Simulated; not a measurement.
Ionisation ladder of lithium, from Li I to Li III. Each ion is in the ground configuration listed by NIST, and IE = E(next ion) - E(this ion), with E = 0 for the bare nucleus. Method: scalar-relativistic Kohn-Sham, PBE, spin-polarised, spherical densities, finite nucleus; open shells are filled with parallel spins first; Fermi nuclear charge, rms radius 2.444 fm; computed with a radial shooting solver on a logarithmic mesh with Libxc functionals.

species	configuration	E (hartree)	IE, Delta-SCF (eV)	IE, NIST (eV)	kind	error (eV)
Li I	[He] 2s1	-7.46301	5.591	5.392	exp.	+0.199
Li II	[He]	-7.25756	75.368	75.640	theory	-0.272
Li III	1s1	-4.48784	122.12	122.45	theory	-0.3

Reference values: NIST Atomic Spectra Database (exp. = measured, semi-emp. = semi-empirical, theory = theoretical value adopted there). The ionisation energy per charge of the ion left behind rises most, in proportion, at Li II ([He]), from 5.591 to 37.684 eV.

Timing: 3 timed runs behind this took 0.03 to 4.4 s of wall time each, on one thread (processor not recorded).
